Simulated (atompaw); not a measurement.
## Logarithmic derivatives: radium, PAW (atompaw)

| Quantity | Value |
| --- | --- |
| Element | radium (Ra) |
| Generator | atompaw 4.2.0.5 |
| Type | PAW |
| Functional | PBE |
| Relativity | scalar-relativistic |
| Frozen core | [Xe] 4f14 5d10 |
| Valence charge | 10 |
| Reference configuration | 6s2 6p6 6d0 7s2 7p0 |
| Partial waves | 6s (bound): rc 2.75 bohr; 7s (bound): rc 3.00 bohr; 6p (bound): rc 3.00 bohr; 7p (bound, empty): rc 3.00 bohr; 6d (bound, empty): rc 3.00 bohr; 6d channel at 0.7 Ry: rc 3.00 bohr |
| Local potential | troulliermartins scheme with l = 3 at 0 Ry, radius 2.60 bohr |
| Core correction | smooth core density matched at 1.70 bohr |
| Augmentation charge | sinc compensation charge, radius 2.30 bohr; PAW radius 3.00 bohr; waves and projectors: custom polynom2 7 10 vanderbiltortho |

The phase is arctan(r·u′/u) with u = r·R(r), unwrapped; energies in Ry, scanned from -5 to 5 Ry. A pole is an energy at which the radial function vanishes at the test radius. The pseudo phase is shifted by a multiple of π to meet the all-electron one at the reference energy, and phase errors are pseudo minus all-electron; the curves can meet again beyond the range given. Levels narrower than the energy grid can be missing from the lists of poles.

A narrow feature of the pseudo curve, probably an extra level, lies near 0.28 Ry in the p channel; the grid steps over it, so the window and error are not given (n/a).

```csv
channel,radius (bohr),reference energy (Ry),"poles, all-electron","poles, pseudo",unbroken range about the reference energy with phases within 0.05 rad,phase error 1 Ry above the reference energy (rad)
s,3.02,-0.24,"-2.42, 3.40","-2.96, -2.42, 2.75",-2.7 to 2.6,-0.046
p,3.02,-0.07,-0.77,-0.77,n/a,n/a
d,3.02,-0.10,1.43,"1.43, 3.35",below 2.5,-0.000
```

Note: ghost state, extra bound levels that the all-electron valence spectrum of the same l lacks: s at -40.6 eV. A true bound ghost makes a file unfit for plane-wave use.

Phases in the s channel:

```
E (Ry)  all-electron  pseudo
 -5.00         1.397   4.534
 -4.52         1.383   4.518
 -4.04         1.362   4.495
 -3.56         1.326   4.454
 -3.08         1.229   4.267
 -2.60        -1.204  -1.203
 -2.12        -1.699  -1.698
 -1.64        -1.779  -1.779
 -1.16        -1.846  -1.846
 -0.68        -1.937  -1.938
 -0.20        -2.110  -2.110
  0.28        -2.574  -2.581
  0.76        -3.680  -3.727
  1.24        -4.285  -4.326
  1.72        -4.492  -4.531
  2.20        -4.592  -4.634
  2.68        -4.652  -4.704
  3.16        -4.695  -4.763
  3.64        -4.729  -4.827
  4.12        -4.760  -4.920
  4.60        -4.792  -5.120
```

The atompaw run behind this took 7 s of wall time on one thread (processor not recorded).
